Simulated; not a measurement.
Q: The plutonium ion Pu2+ is in [Rn] 5f6. Calculated with a radial shooting solver on a logarithmic mesh with Libxc functionals: scalar-relativistic Kohn-Sham, PBE, spin-polarised, spherical densities, finite nucleus; Fermi nuclear charge, rms radius of each element as measured or else 0.836 A^(1/3) + 0.57 fm. Open shells are filled with parallel spins first. One electron is removed from 6s, 6p, 5d, 5f in turn, with full relaxation. Which removal costs least, and what does each cost?

A: 5f 22.814 eV; 6p 39.401 eV; 6s 66.135 eV; 5d 124.72 eV. The 5f electron leaves first.

Timing: 5 timed runs behind this needed 0.25 to 0.27 s of wall time each (median 0.25 s), on one thread (processor not recorded).
